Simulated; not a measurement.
## Energy profile

The step: C₂H₈SSi (CC[SiH2]S) → SiH₂S ([SiH2][S]) + C₂H₆ (CC); bonds formed: C2–H5; bonds broken: Si1–C2, S4–H5 (atoms numbered as in the saddle structure below).

Si1  (-0.976, 1.141, 0.628)
C2  (0.645, -0.122, 0.249)
C3  (0.566, -0.937, -1.029)
S4  (-2.247, -0.207, 1.450)
H5  (-0.531, -0.425, 0.897)
H6  (-0.328, 2.192, 1.458)
H7  (-1.138, 1.648, -0.761)
H8  (1.227, 0.802, 0.122)
H9  (1.158, -0.647, 1.063)
H10  (-0.048, -1.828, -0.885)
H11  (0.117, -0.357, -1.838)
H12  (1.556, -1.259, -1.355)
(Å)

Electronic energies by CCSD(T) at an estimated basis limit (MP2 extrapolated from triple and quadruple zeta, plus CCSD(T) − MP2 in triple zeta), on PBE0-D4/def2-TZVP structures; C₂H₈SSi, closed shell; no counterpoise correction. Basis: def2-TZVPP and def2-QZVPP; cores frozen in the correlated methods. Extrapolation: Hartree–Fock as exp(−7.88 √X), correlation as X^−2.97.

(1) Give the profile in kJ/mol, counted from the start structure. (An estimate is asked for; the value comes from the calculation.)

T1 diagnostic: at most 0.018.

Answers

(1) By the calculation:
```tsv
point	kJ/mol
start structure	0.0
saddle	229.9
end structure	102.2
separated: SiH₂S (linked as [SiH2][S]; Si1, S4, H6, H7; singlet) + C₂H₆ (linked as [CH3][CH3]; C2, C3, H5, H8, H9, H10, H11, H12; singlet)	110.4
```

For scale, one of the runs: CCSD(T)/def2-TZVPP, 258 basis functions, launched by `dft run in.yaml --threads 4 --pin off --events-out ev --progress --plain --max-ram 9574MiB`. The run took 100 s on 4 CPU threads of an Arm Neoverse V2 (shared host), with 5.6 GiB of host memory at its peak.
